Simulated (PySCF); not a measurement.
Two species compared at the same levels of theory.

First species: C7H11OP.
Structure used (GFN2-xTB), in Å, numbered top down from 1:
```
atom  x, y, z in Å
C1     3.928   -0.629    0.121
C2     2.977    0.030   -0.187
C3     1.817    0.812   -0.541
P4     0.427    0.512    0.677
C5    -0.094   -1.185    0.113
C6    -1.550   -1.411    0.524
O7    -2.449   -0.548   -0.131
C8    -2.276    0.805    0.213
C9    -0.937    1.375   -0.256
H10    4.772   -1.195    0.380
H11    2.067    1.877   -0.496
H12    1.489    0.562   -1.556
H13    0.002   -1.277   -0.972
H14    0.543   -1.934    0.588
H15   -1.646   -1.294    1.616
H16   -1.872   -2.419    0.250
H17   -3.105    1.331   -0.269
H18   -2.367    0.931    1.304
H19   -0.903    2.447   -0.046
H20   -0.830    1.220   -1.334
```

Second species: C₇H₁₁OP.
SMILES: `COC1C=CP(C)C=C1`

Levels: PBE0/pcSseg-1 for HOMO energy, LUMO energy and HOMO–LUMO gap. Geometries: GFN2-xTB. Each structure is a single optimised conformer of the isolated species, non-relativistic unless stated. Electronic properties by PySCF.

The conformers computed, where there is a choice (atom-mapped SMILES and torsion angles):
- `[CH3:1][O:2][CH:3]1[CH:4]=[CH:5][P:6]([CH3:7])[CH:8]=[CH:9]1`: C1–O2–C3–C4 160°

The conformers of `C#CCP1CCOCC1` aren't listed.

```json
{"property": "HOMO energy", "column X": "-6.91 eV", "column Y": "-6.42 eV"}
{"property": "LUMO energy", "column X": "0.61 eV", "column Y": "-0.16 eV"}
{"property": "HOMO–LUMO gap", "column X": "7.52 eV", "column Y": "6.26 eV"}
```

Q: Which column belongs to which species?

A: Column X is the first species and column Y the second. The first has 20 atoms and 76 electrons, the second 20 and 76.

Q: How does each property change from the first species to the second?

A: HOMO energy +0.49 eV; LUMO energy -0.77 eV; HOMO–LUMO gap -1.26 eV.

Of two timed runs behind this (PBE0/pcSseg-1 NMR shielding; inputs of 20 atoms), the shorter needed 40 s of wall time and the longer 1.9 min, on one thread of Arm Neoverse V1 (where recorded). Some hosts were shared with other jobs, which can slow a run.
